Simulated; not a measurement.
Reaction (ligand exchange at a B–Cl bond): `OB(Cl)CF` + CH₃SH → `CSB(O)CF` + HCl

Computed with an electronic-structure code on PBE0-D4/def2-TZVP structures; ΔE is electronic, products minus reactants. CBS: MP2 limit from def2 TZ/QZ plus the TZ coupled-cluster correction, frozen cores. This one scheme is used for every species. DFT in def2-TZVPP. Each species was taken in one conformer, which may not be the lowest.

```
   species  ωB97X-V energy (Eh)
`OB(Cl)CF`           -700.09139
     CH₃SH           -438.65543
`CSB(O)CF`           -677.99214
       HCl           -460.74877
```

(1) Work out ΔE.

Largest T1 diagnostic among the species: 0.012.

Answers

(1) ΔE = (-677.99214) + (-460.74877) − (-700.09139) − (-438.65543) = 0.00591 Eh = +15.5 kJ/mol. CCSD(T)/CBS gives +12.1 kJ/mol.

In def2-TZVPP, CCSD(T) changes the Hartree–Fock value by −15.9 kJ/mol (the triples alone add −2.7 kJ/mol) and MP2 changes it by −16.6 kJ/mol. The D4 term adds −6.6 kJ/mol with B3LYP and −3.9 kJ/mol with PBE0; it sums over pairs of atoms, weighted by their polarisabilities, and B3LYP, whose exchange is more repulsive, gets the larger term.

B3LYP here is the variant with VWN-RPA as its local correlation; programs differ in this.

Wall times of runs on species here (2 to 12 atoms): PBE0-D4/def2-TZVPP single point (4 runs), 0.2 to 4.4 s each; CCSD(T)/def2-TZVPP single point (4 runs), 0.25 s to 7 min each. They ran on 2 to 4 threads of various Arm Neoverse and Intel Xeon processors (where recorded). Some hosts were shared, so the times are rough. The program was a development build.
